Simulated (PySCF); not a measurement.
¹⁹F chemical shifts

Fast rotation and ring inversion assumed for equivalent nuclei, relativity neglected, a single conformation, in vacuum. Geometry from GFN2-xTB; shielding tensors at PBE0/pcSseg-1 (GIAO); PySCF 2.14.

Shieldings were converted by a linear fit to measured shifts: ¹⁹F (scatter 6.0 ppm rms, 7.0 ppm with the 5 outliers that the fit left out vs CFCl3, solution or neat liquid, with a term for F on sp3 carbon). Occasional misses reach two or three times the rms, and more in compound classes unlike the fitted ones.

Task: Give the ¹⁹F shifts of `FC1=C(F)CCC=C1`, `C=C[C@]1(F)C=C(F)C1`, `C=C[C@](C=O)(C[SiH3])C(F)F`, `F/C=C1C=C\1CCF`, `C[C@@H]1C(F)=C/C1=C\F`, `COC1=C[C@@H](C(F)F)[SiH2]C1`.

Result: 
```tsv
compound	environment	δ (ppm)
[F:1][C:2]1=[C:3]([F:4])[CH2:5][CH2:6][CH:7]=[CH:8]1	F4: vinylic fluorine	-132.5
[F:1][C:2]1=[C:3]([F:4])[CH2:5][CH2:6][CH:7]=[CH:8]1	F1: vinylic fluorine	-151.8
[CH2:1]=[CH:2][C@:3]1([F:4])[CH:5]=[C:6]([F:7])[CH2:8]1	F7: vinylic fluorine	-83.0
[CH2:1]=[CH:2][C@:3]1([F:4])[CH:5]=[C:6]([F:7])[CH2:8]1	F4: fluorine on an sp3 carbon	-175.8
[CH2:1]=[CH:2][C@:3]([CH:4]=[O:5])([CH2:6][SiH3:7])[CH:8]([F:9])[F:10]	F9: fluorine of a CF2 group	-118.3
[CH2:1]=[CH:2][C@:3]([CH:4]=[O:5])([CH2:6][SiH3:7])[CH:8]([F:9])[F:10]	F10: fluorine of a CF2 group	-121.5
[F:1]/[CH:2]=[C:3]1[CH:4]=[C:5]\1[CH2:6][CH2:7][F:8]	F1: vinylic fluorine	-188.1
[F:1]/[CH:2]=[C:3]1[CH:4]=[C:5]\1[CH2:6][CH2:7][F:8]	F8: fluorine on an sp3 carbon	-213.6
[CH3:1][C@@H:2]1[C:3]([F:4])=[CH:5]/[C:6]1=[CH:7]\[F:8]	F4: vinylic fluorine	-92.1
[CH3:1][C@@H:2]1[C:3]([F:4])=[CH:5]/[C:6]1=[CH:7]\[F:8]	F8: vinylic fluorine	-145.1
[CH3:1][O:2][C:3]1=[CH:4][C@@H:5]([CH:6]([F:7])[F:8])[SiH2:9][CH2:10]1	F8: fluorine of a CF2 group	-107.4
[CH3:1][O:2][C:3]1=[CH:4][C@@H:5]([CH:6]([F:7])[F:8])[SiH2:9][CH2:10]1	F7: fluorine of a CF2 group	-108.9
```

Cost: 6 timed runs behind this (PBE0/pcSseg-1 NMR shielding; inputs of 14 to 20 atoms) took 18 s to 1.9 min of wall time each (median 36 s), on one thread of various Arm Neoverse processors. The hosts were shared, so the times are rough.
